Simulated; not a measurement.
Start from `C[SiH](O)[SbH2]` and change one atom or group to get `C[SiH](N)O`.

PBE0-D4/def2-TZVP geometries, multiplicity 1. Each molecule was computed in one conformer, which needn't be the lowest.

Elements past krypton have def2 core potentials.

| property | `C[SiH](O)[SbH2]` |
| --- | --- |
| HOMO–LUMO gap (ωB97M-V/def2-TZVPP) / eV | 10.30 |
| HOMO energy (ωB97M-V/def2-TZVPP) / eV | -8.89 |
| HOMO–LUMO gap (PBE0/def2-TZVPP) / eV | 6.66 |
| HOMO energy (PBE0/def2-TZVPP) / eV | -6.91 |
| HOMO energy (PBE/def2-TZVPP) / eV | -5.93 |
| size of the dipole moment (B3LYP/def2-TZVPP) / D | 1.88 |

Q: What does the change do to each property? (Estimate.)

A: The calculation gave: 
```json
{"property": "HOMO–LUMO gap (ωB97M-V/def2-TZVPP) / eV", "`C[SiH](N)O`": "12.09", "shift": "1.79"}
{"property": "HOMO energy (ωB97M-V/def2-TZVPP) / eV", "`C[SiH](N)O`": "-9.83", "shift": "-0.94"}
{"property": "HOMO–LUMO gap (PBE0/def2-TZVPP) / eV", "`C[SiH](N)O`": "8.32", "shift": "1.66"}
{"property": "HOMO energy (PBE0/def2-TZVPP) / eV", "`C[SiH](N)O`": "-7.44", "shift": "-0.53"}
{"property": "HOMO energy (PBE/def2-TZVPP) / eV", "`C[SiH](N)O`": "-6.00", "shift": "-0.07"}
{"property": "size of the dipole moment (B3LYP/def2-TZVPP) / D", "`C[SiH](N)O`": "2.14", "shift": "0.26"}
```

With PBE0 the HOMO falls by 0.53 eV and the LUMO rises by 1.12 eV, so the gap widens by about 1.65 eV. PBE moves the HOMO by -0.07 eV and ωB97M-V by -0.94 eV. Dipoles are sizes alone; their direction can turn.

B3LYP here is the variant with VWN-RPA as its local correlation; programs differ in this.

Spin–orbit coupling is left out; it splits and shifts lone-pair levels of the heavy atoms by tenths of an eV.

Positive LUMOs are unbound, so they and the gaps depend on the basis.

Wall-clock times of runs on species here (11 atoms): PBE0-D4/def2-TZVPP single point (2 runs), 3.5 s each on 2 to 4 threads; B97M-V/def2-TZVPP single point, 11 s on 2 threads; wB97M-V/def2-TZVPP single point (2 runs), 14 to 15 s each on 2 to 4 threads; PBE0-D4/def2-TZVP relaxation (2 runs), 35 to 49 s each on 2 to 4 threads; PBE0-D4/def2-TZVP vibrational analysis, 2.5 min on 2 threads. The processor was Arm Neoverse V1 (where recorded). Some hosts were shared, so the times are rough. The program was a development build.
